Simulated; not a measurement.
## Worked example: CHCl2F + CH2BrI → CHCl2I + CH2BrF

Species: CHCl2F (dichlorofluoromethane) `FC(Cl)Cl`, singlet; CH2BrI (bromoiodomethane) `BrCI`, singlet; CHCl2I (dichloroiodomethane) `ClC(Cl)I`, singlet; CH2BrF (bromofluoromethane) `FCBr`, singlet. The partners trade F for I; both sit on C, so the bond types are kept.

Shapes, held fixed at every level: PBE0-D4/def2-TZVP. Programs: an electronic-structure code. The zero-point and thermal change to 298 K, harmonic and unscaled (PBE0-D4/def2-TZVP), is +0.7 kJ/mol.

At CCSD(T)/def2-TZVPP; 1 Eh = 2625.50 kJ/mol:

| species | energy (Eh) |
| --- | --- |
| CHCl2F | -1057.817377 |
| CH2BrI | -2909.076229 |
| CHCl2I | -1255.212443 |
| CH2BrF | -2711.672087 |

Question: Work out ΔH(298 K) of the reaction at this level.

Answer: 
1. Products less reactants: (-1255.212443) + (-2711.672087) − [(-1057.817377) + (-2909.076229)] = 0.009076 Eh = +23.8 kJ/mol.
2. With the thermal change: +23.8 + (+0.7) = +24.5 kJ/mol.

Other levels give +20.6 (B3LYP-D4/def2-TZVPP) to +29.9 kJ/mol (CCSD/def2-SVP). No measured value is set beside it here. For atoms past krypton def2 sets carry core potentials with scalar relativity. Relativity is left out for Br. Outer-core shells of Br, I are correlated in most correlated rows, in sets that cover them unevenly.

Cost: 20 timed runs behind this (inputs of 5 atoms) took 0.7 to 50 s of wall time each (median 3.7 s), on 2 threads (processor not recorded). Among them: CCSD(T)/def2-SVP single point (4 runs), 0.7 to 2.2 s each; PBE0-D4/def2-TZVP vibrational analysis (4 runs), 14 to 50 s each. This isn't a like-for-like benchmark. The program was a development build.
